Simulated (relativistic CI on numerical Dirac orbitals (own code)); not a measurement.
Ts100+: computed level list

Computed by Dirac-Coulomb-Breit CI, orbitals from a KLI potential per configuration, model QED, unscaled Slater integrals (own radial code, finite nucleus).

Configuration list (outside the closed core [Ne]): 3s²3p⁵, 3s²3p⁴3d, 3s3p⁶, 3s3p⁵3d, 3s3p⁴3d², 3p⁶3d, 3s²3p⁴4s, 3s²3p³3d4p, 3s²3p⁴4p, 3s3p⁴3d4s, 3s²3p⁴4d, 3s²3p⁴4f, 3p⁶4s, 3s3p⁵4s, 3p⁶4p, 3s3p⁵4p, 3s²3p⁴5s, 3s²3p³4s4p, 3s3p⁵4d, 3s²3p⁴5p, 3p⁵3d4p, 3s3p⁵4f, 3s²3p⁴5d, 3s²3p⁴5f, 3s²3p⁴5g, 3s3p⁴4s², 3s²3p⁴6s, 3s²3p⁴6p, 3s²3p³3d², 3s²3p²3d³, 3s3p³3d³, 3s²3p²3d²4s, 3s²3p²3d²4p, 3s²3p²3d²4d, 3p⁵3d², 3p⁴3d³, 3p⁴3d²4s, 3p⁴3d²4p, 3p⁴3d²4d, 3s²3p³3d4s, 3s3p³3d²4s, 3s²3p²3d4s², 3s²3p²3d4s4p, 3s²3p²3d4s4d, 3s²3p³4s², 3s3p³3d4s², 3s²3p²4s²4p, 3s²3p²4s²4d, 3p⁵3d4s, 3p⁴3d4s², 3p⁴3d4s4p, 3p⁴3d4s4d, 3s²3p³4p², 3s²3p²3d4p², 3s3p³3d4p², 3s²3p²4s4p², 3s²3p²4p³, 3s²3p²4p²4d. Double excitations out of closed p, d and f shells are left out; levels of such configurations are missing from the list, as are those of other unlisted configurations, and high levels can miss mixing partners. These lack a partner that the ground configuration has and come out too high: 3s²3p⁴4f, 3s3p⁵4p, 3s²3p⁴5s, 3s3p⁵4d, 3s²3p⁴5p.

The lowest level is 3s²3p⁵ ²P°3/2, with 100 % of that term; Hund's rules for 3s²3p⁵ give ²P° with J = 3/2, in agreement.

```tsv
No.	Configuration	Term	J	E (eV)	%	Next component (%)
1	3s²3p⁵	²P°	3/2	0.00	100	
2	3p⁴(1D)3d	²D	3/2	431.78	34	33 ⁴D
3	3p⁴(3P)3d	⁴D	5/2	443.94	30	29 ²F
4	3p⁴(3P)3d	²F	7/2	444.25	38	30 ²G
5	3p⁴(3P)3d	⁴P	1/2	445.95	54	23 ²P
6	3p⁴(1S)3d	²D	3/2	483.96	65	18 ⁴F
7	3p³(2P°)3d²(3F)	⁴F°	3/2	890.69	27	24 ²D°
8	3p³(2P°)3d²(3F)	²G°	7/2	901.62	27	22 ²F°
9	3s²3p³3d²	²F°	5/2	902.19	25	22 ⁴F°
10	3p³(2P°)3d²(3F)	⁴D°	1/2	904.07	48	29 ²P°
11	3p³(2P°)3d²(1S)	²P°	3/2	952.77	25	21 ²D°
12	3p⁴(1D)3d	²F	7/2	1081.59	50	40 ⁴D
13	3p⁴(3P)3d	⁴F	9/2	1083.16	67	33 ²G
14	3p⁴(3P)3d	²P	1/2	1103.88	65	21 ²S
15	3p⁴(1S)3d	²D	5/2	1138.35	57	21 ⁴P
16	3p⁴(3P)3d	²P	3/2	1150.82	46	33 ²D
17	3p⁴(3P)3d	²D	5/2	1157.77	65	19 ⁴D
18	3p²(3P)3d³(2D)	⁴F	3/2	1381.50	32	26 ²D
19	3p³(2P°)3d²(3F)	⁴G°	9/2	1532.07	33	17 ²G°
20	3p³(2P°)3d²(3F)	⁴F°	7/2	1542.54	22	21 ²F°
21	3p³(2P°)3d²(1G)	²H°	11/2	1562.44	44	30 ⁴G°
22	3p³(2P°)3d²(3F)	²F°	5/2	1565.05	24	17 ⁴D°
23	3p³(2P°)3d²(3F)	⁴D°	3/2	1565.50	33	20 ²D°
24	3p³(2D°)3d²(3P)	⁴P°	1/2	1566.63	39	22 ²S°
25	3p³(2P°)3d²(3P)	⁴D°	5/2	1567.41	27	18 ⁴P°
26	3s²3p³3d²	²F°	7/2	1574.42	32	29 ²G°
27	3p³(2P°)3d²(3F)	²G°	7/2	1596.30	25	21 ²F°
28	3p³(2P°)3d²(3P)	²D°	5/2	1596.78	25	20 ⁴F°
29	3p³(2P°)3d²(1G)	²G°	9/2	1603.89	39	25 ²H°
30	3p³(2P°)3d²(3P)	²P°	3/2	1605.05	22	18 ⁴P°
31	3p³(2P°)3d²(3P)	²D°	3/2	1622.03	27	24 ⁴F°
32	3p³(2P°)3d²(1G)	²F°	5/2	1630.59	48	22 ²D°
33	3p³(2P°)3d²(3P)	²P°	1/2	1637.38	49	35 ⁴D°
34	3p²(1S)3d³(4F)	⁴F	5/2	2035.18	33	17 ⁶G
35	3p²(1S)3d³(4P)	⁴P	3/2	2046.31	19	18 ⁴F
36	3p²(1S)3d³(2H)	²H	9/2	2047.72	28	23 ²G
37	3p²(1S)3d³(2G)	²G	7/2	2051.94	26	19 ²F
38	3p²(1S)3d³(4P)	⁴P	1/2	2056.01	31	24 ²P
39	3p²(1S)3d³(2D)	²D	5/2	2105.72	26	20 ²F
40	3p³(2P°)3d²(3F)	⁴G°	11/2	2201.98	45	24 ²H°
41	3p³(2P°)3d²(1D)	²D°	5/2	2223.36	32	22 ²F°
42	3p³(2P°)3d²(1D)	²F°	7/2	2227.19	32	30 ⁴D°
43	3p³(2P°)3d²(3F)	⁴F°	9/2	2232.82	42	28 ²G°
44	3p³(2P°)3d²(1D)	²P°	1/2	2259.25	48	19 ⁴D°
45	3p³(2P°)3d²(3F)	²F°	7/2	2284.41	36	25 ⁴D°
```

Energies count from the lowest computed level; ° marks odd parity. Percentages are summed over parent terms; the parents shown are those of the largest component, closed shells are left out there.

The mean weight of the leading LS term, summed over parents, in these 45 levels is 39 %, and that of the leading jj configuration (from the same eigenvectors) 100 %, so jj coupling describes them better and the LS labels are nominal.

At this charge energies of transitions that change n are usually good to better than 1 %, and those within a shell (Δn = 0) to a few per cent.

LS names give the leading component of a level, which can be under half, so a name can repeat, a term be missing and a line seem to break the LS rules.

Run time: the run behind this took 15 s on one thread of Arm Neoverse V1. The host was shared with other jobs, which can slow a run.
